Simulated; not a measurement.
C8H10AuF3O2⁺, that is Au(tfac)(C3H6) with one electron fewer, relaxed as a doublet with UKS PBE-D4/def2-SVP, starting from the PBE-D4/def2-SVP geometry of the neutral singlet. Force threshold 0.03 eV/Å.

In the def2 sets Au takes a core potential; there is no spin–orbit coupling.

Start:

| atom | x (Å) | y (Å) | z (Å) |
| --- | --- | --- | --- |
| Au1 | -1.059 | 0.268 | -0.576 |
| O2 | 0.760 | 1.000 | 0.389 |
| C3 | 1.841 | 0.364 | 0.622 |
| C4 | 2.944 | 1.151 | 1.302 |
| C5 | 2.092 | -0.997 | 0.304 |
| C6 | 1.186 | -1.863 | -0.323 |
| C7 | 1.692 | -3.310 | -0.559 |
| F8 | 1.994 | -3.908 | 0.620 |
| F9 | 2.823 | -3.305 | -1.308 |
| F10 | 0.778 | -4.062 | -1.187 |
| O11 | 0.001 | -1.645 | -0.731 |
| H12 | 2.591 | 2.173 | 1.529 |
| H13 | 3.837 | 1.208 | 0.645 |
| H14 | 3.262 | 0.650 | 2.239 |
| H15 | 3.077 | -1.405 | 0.570 |
| C16 | -3.009 | 0.396 | -1.323 |
| C17 | -2.635 | 1.662 | -0.760 |
| C18 | -3.182 | 2.187 | 0.546 |
| H19 | -3.699 | -0.268 | -0.771 |
| H20 | -2.998 | 0.250 | -2.417 |
| H21 | -2.297 | 2.445 | -1.467 |
| H22 | -2.437 | 2.814 | 1.076 |
| H23 | -4.071 | 2.827 | 0.355 |
| H24 | -3.492 | 1.368 | 1.225 |

| step | energy (eV) | largest force component (eV/Å) | SCF passes |
| --- | --- | --- | --- |
| 1 | -24353.4091 | 1.643 | 40 |
| 2 | -24353.5511 | 0.632 | 33 |
| 3 | -24353.5991 | 0.342 | 31 |
| 4 | -24353.6139 | 0.240 | 32 |
| 5 | -24353.6388 | 0.246 | 31 |
| 6 | -24353.6579 | 0.286 | 32 |
| 7 | -24353.6733 | 0.300 | 31 |
| 8 | -24353.6945 | 0.200 | 39 |
| 9 | -24353.7012 | 0.138 | 32 |
| 10 | -24353.7045 | 0.093 | 31 |
| 11 | -24353.7056 | 0.065 | 33 |
| 13 | -24353.7068 | 0.037 | 32 |
| 15 | -24353.7074 | 0.032 | 34 |
| 17 | -24353.7086 | 0.106 | 31 |
| 19 | -24353.7109 | 0.265 | 30 |
| 21 | -24353.7176 | 0.144 | 31 |
| 23 (rejected) | -24353.7187 | 0.519 | 29 |
| 25 | -24353.7290 | 0.055 | 30 |
| 27 | -24353.7318 | 0.064 | 31 |
| 29 | -24353.7346 | 0.173 | 24 |
| 31 | -24353.7376 | 0.149 | 31 |
| 33 | -24353.7399 | 0.130 | 31 |
| 35 | -24353.7415 | 0.030 | 30 |
| 37 | -24353.7429 | 0.052 | 31 |
| 39 | -24353.7437 | 0.031 | 30 |
| 40 | -24353.7439 | 0.023 | 29 |

Force components are those of the run's own axes.

End:

| atom | x (Å) | y (Å) | z (Å) |
| --- | --- | --- | --- |
| Au1 | -0.8695 | 0.6188 | -0.1713 |
| O2 | 0.9389 | 1.0026 | 0.7733 |
| C3 | 1.9991 | 0.2961 | 0.8835 |
| C4 | 3.1467 | 0.9624 | 1.5968 |
| C5 | 2.1614 | -1.0309 | 0.3988 |
| C6 | 1.1552 | -1.7557 | -0.2438 |
| C7 | 1.5142 | -3.1820 | -0.8133 |
| F8 | 2.7417 | -3.5554 | -0.4309 |
| F9 | 1.4626 | -3.1232 | -2.1490 |
| F10 | 0.6223 | -4.0689 | -0.3659 |
| O11 | -0.0521 | -1.4533 | -0.4965 |
| H12 | 2.7715 | 1.7363 | 2.2914 |
| H13 | 3.7799 | 1.4633 | 0.8306 |
| H14 | 3.7758 | 0.2257 | 2.1301 |
| H15 | 3.1332 | -1.5181 | 0.5401 |
| C16 | -2.7912 | 0.1914 | -1.0625 |
| C17 | -2.7618 | 1.5909 | -0.9274 |
| C18 | -3.4471 | 2.3641 | 0.1541 |
| H19 | -3.3554 | -0.4251 | -0.3401 |
| H20 | -2.5566 | -0.2800 | -2.0319 |
| H21 | -2.4018 | 2.1772 | -1.7954 |
| H22 | -2.8528 | 3.2364 | 0.4912 |
| H23 | -4.3811 | 2.7868 | -0.2844 |
| H24 | -3.7331 | 1.7406 | 1.0226 |

By distances, no bond broke or formed. The bond that changes most is Au1–C17, from 2.11 to 2.26 Å (atoms count from 1).

The force fell under the threshold at step 12, but the optimiser went on and released 0.038 eV more. No frequencies were taken in this run, so the end may be a saddle point.

Run time 6.3 min (6 threads of Intel Xeon on a shared host).
